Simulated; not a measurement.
Pd II, 45 electrons, occupied as [Ar] 3d10 4s1 4p6 4d9 5d1 (not the ground configuration). Calculated with a radial shooting solver on a logarithmic mesh with Libxc functionals: scalar-relativistic Kohn-Sham, BP86, spin-unpolarised, spherical densities, point nucleus.

X-ray form factor f0, the Fourier transform of the density (f0(0) = 45):

sin(theta)/lambda (1/angstrom)  f0 (electrons)
0.05                                    43.921
0.1                                     41.867
0.15                                    39.540
0.2                                     36.894
0.25                                    34.135
0.3                                     31.491
0.4                                     26.992
0.5                                     23.647
0.6                                     21.199
0.8                                     17.716
1                                       14.888
1.25                                    11.753
1.5                                      9.273
2                                        6.449

The run behind this took 0.12 s on one thread (processor not recorded).
